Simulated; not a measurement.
Values are calculated unless marked as measured or tabulated.
Q: At LXXXI, configuration [He] 2s2 2p1. Code: a radial shooting solver on a logarithmic mesh with Libxc functionals. Model: scalar-relativistic Kohn-Sham, SCAN, spin-unpolarised, spherical densities, finite nucleus; meta-GGA in the generalised Kohn-Sham scheme; Fermi nuclear charge, rms radius 5.5391 fm. Some entries of the table are withheld. Estimate them.

orbital,occ.,eigenvalue (Ry),<r> (bohr)
1s,2,(1),(2)
2s,2,-1932.295,0.06217
2p,1,(3),(4)

A: 
(1) 1s eigenvalue (Ry): -7802.469
(2) 1s <r> (bohr): 0.01524
(3) 2p eigenvalue (Ry): -1751.249
(4) 2p <r> (bohr): 0.05624

The calculation behind this took 0.04 s (wall time) on one thread of Arm Neoverse V2. The host was shared, so the time is rough.
